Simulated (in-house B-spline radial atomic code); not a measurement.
Checks on a self-consistent run for Md⁵⁺, [Xe] 4f14 5d10 5f10 6s2 6p5 6d1. Level of theory: Dirac-Hartree-Fock, average of configuration, Fermi nucleus of rms radius 5.89206 fm; calculated with an all-electron radial atomic-structure program (B-spline basis).

```
orbital       q       ε (Eh)     <1/r>         <r²>  small-component weight
  1s1/2       2  -5392.77847   146.357  0.000198892                 0.15893
  2s1/2       2  -1054.63188   37.8732   0.00288004                0.038221
  2p1/2       2  -1019.71311   37.8883   0.00193996                0.038462
  2p3/2       4   -793.19160   25.4026   0.00309211                0.031131
  3s1/2       2   -279.34191   13.6083     0.018713                0.013303
  3p1/2       2   -263.31953   13.5224    0.0166515                 0.01328
  3p3/2       4   -209.40125   10.2164    0.0226369                0.011136
  3d3/2       4   -184.72934   10.0985    0.0168275                0.010991
  3d5/2       6   -174.52200   9.50205    0.0183915                0.010485
  4s1/2       2    -78.64176   5.82276    0.0851497               0.0049791
  4p1/2       2    -71.14839   5.71517    0.0839757               0.0048824
  4p3/2       4    -56.27809   4.61459     0.108661               0.0041082
  4d3/2       4    -44.52629   4.43514     0.105645               0.0038748
  4d5/2       6    -41.88731   4.22495     0.113178               0.0036868
  5s1/2       2    -20.82510   2.61862     0.350277               0.0016961
  5p1/2       2    -17.63160   2.50607     0.373491               0.0015928
  5p3/2       4    -13.76882   2.09624      0.48042               0.0013074
  4f5/2       6    -26.40220    3.9767     0.101992               0.0033186
  4f7/2       8    -25.67423   3.89816     0.105447               0.0032407
  5d3/2       4     -8.99996   1.88295     0.574165               0.0010931
  5d5/2       6     -8.41069   1.79937      0.61729                0.001025
  5f5/2  4.2857     -3.10545   1.37587      1.04777              0.00063571
  5f7/2  5.7143     -3.01284    1.3432      1.09575              0.00061036
  6s1/2       2     -5.10138   1.13411      1.59354              0.00045165
  6p1/2  1.6667     -4.02101    1.0408      1.86529              0.00039146
  6p3/2  3.3333     -3.25953  0.870648      2.48067              0.00029446
  6d3/2     0.4     -2.03157  0.668466       4.0481              0.00017653
  6d5/2     0.6     -1.97418   0.64082      4.34061              0.00016329
```

Electron-electron repulsion V_ee = 12373.7255 hartree.

Question: What total energy follows from the eigenvalues?

Answer: The eigenvalues count the repulsion twice, so E = Σqε - V_ee = -23412.664 - 12373.725 = -35786.389 hartree; the run printed -35786.389.

Question: Does the Dirac virial theorem hold?

Answer: For a point nucleus E = -2c²Σq·w, with w the small-component weight. Here Σq·w = 0.9512 and c = 137.0360, so the ratio E/(-2c²Σq·w) is 1.001726; the finite nucleus accounts for the departure from 1.

Question: What diamagnetic shielding (Lamb formula) and susceptibility (Langevin formula) do the radii give?

Answer: σ = (α²/3)Σq<1/r> = 936.143/(3·137.036²) = 16617 ppm, and χ = -0.79199×10⁻⁶·Σq<r²> = -33.74×10⁻⁶ cm³/mol with Σq<r²> = 42.601 bohr². Both are non-relativistic formulas without the paramagnetism of open shells; for so heavy an element the full relativistic shielding is larger by tens of per cent and can be twice as large.

The calculation behind this needed 3.4 s (wall time) on one thread (processor not recorded).
